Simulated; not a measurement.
Someone proposes this structure and relaxes it. RhH3, multiplicity 5.

```xyz
4

Rh    -0.0216    -0.0209     0.0040
H      1.7150    -0.0254     0.0070
H     -0.8565     1.5438     0.0058
H     -0.8369    -1.4975    -0.0168
```
Charge 0, spin multiplicity 5.

Calculation: PBE0/def2-TZVP with def2 ECPs, unrestricted as run.

After 5 energy evaluations the energy has fallen by 0.069 eV and the intended bonds are there, in a shape that is trigonal planar. The end point (C2v): minimum.

Final geometry:
```xyz
4

Rh    -0.0210    -0.0361    -0.0004
H      1.6609     0.0321     0.0086
H     -0.7864     1.4629     0.0069
H     -0.8535    -1.4589    -0.0150
```

At this level the state lies 3.63 eV above the end found at multiplicity 1. At the end point <S²> = 6.00. Spin–orbit coupling is left out, which matters for heavy atoms. Bonds are judged by distance (1.2 times the sum of covalent radii, 1.32 for bridging hydrogen, 1.5 where pieces are held stiffly; atoms across a flat four-ring of two O, N, S or halogen bridges, and doubly bridged s-block atoms, are not joined).
